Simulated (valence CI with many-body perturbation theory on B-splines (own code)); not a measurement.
**Missing levels of Mc LXVII**

Computed by relativistic CI+MBPT: three valence electrons over a frozen Dirac-Fock core [Kr] 4d10, radial functions for each j: 7 s, 7 p, 7 d, 7 f, 4 g, 2 h, with the one-electron correlation potential Σ1, the two-electron term Σ2, the three-electron term Σ3, Breit, model QED; selected CI, second order for the rest, scaled by the run's own slope (own B-spline code, finite nucleus).

The last digits are not significant, and no measured levels were compared; by estimate large intervals hold to a few tenths of a per cent, small ones and those within an open d or f shell to about a per cent. The list stops below the first excitations out of the core. Only levels of the ground parity were solved; by the run's estimate the other parity begins above the list, which can be wrong where configurations are misplaced. The start configuration was taken from a lighter ion of the sequence.

| Level | E (cm⁻¹) |
| --- | --- |
| (4f5/2^3) J=9/2 | 0 |
| (4f5/2^3) J=3/2 | ? |
| (4f5/2^3) J=5/2 | 143820 |
| (4f5/2^2 4f7/2) J=11/2 [a] | 396890 |
| (4f5/2^2 4f7/2) J=9/2 [a] | 439000 |
| (4f5/2^2 4f7/2) J=13/2 | ? |
| (4f5/2^2 4f7/2) J=5/2 [a] | 474600 |
| (4f5/2^2 4f7/2) J=7/2 [a] | ? |
| (4f5/2^2 4f7/2) J=3/2 [a] | 478140 |
| (4f5/2^2 4f7/2) J=15/2 | 510050 |
| (4f5/2^2 4f7/2) J=7/2 [b] | 520620 |
| (4f5/2^2 4f7/2) J=5/2 [b] | 541330 |
| (4f5/2^2 4f7/2) J=1/2 | 542000 |
| (4f5/2^2 4f7/2) J=3/2 [b] | ? |
| (4f5/2^2 4f7/2) J=11/2 [b] | 544390 |
| (4f5/2^2 4f7/2) J=9/2 [b] | ? |
| (4f5/2^2 4f7/2) J=7/2 [c] | ? |
| (4f5/2 4f7/2^2) J=13/2 [a] | 824630 |
| (4f5/2 4f7/2^2) J=9/2 [a] | 871690 |
| (4f5/2 4f7/2^2) J=15/2 | 882890 |

Levels are named by their leading jj configuration (3d3/2^4 stands for four electrons in 3d with j = 3/2), which in mixed levels can hold well under half, so a name can repeat and another be missing. Letters in brackets count levels of one name in rising energy.

Problem. The levels stand in rising order. What does the calculation give for the missing energies?

Solution. (4f5/2^3) J=3/2 86519; (4f5/2^2 4f7/2) J=13/2 472500; (4f5/2^2 4f7/2) J=7/2 [a] 477830; (4f5/2^2 4f7/2) J=3/2 [b] 542710; (4f5/2^2 4f7/2) J=9/2 [b] 582720; (4f5/2^2 4f7/2) J=7/2 [c] 719770.

The calculation behind this took 37 s of wall time on one thread of Intel Xeon at 2.3 GHz. The host was shared, so the time is rough.
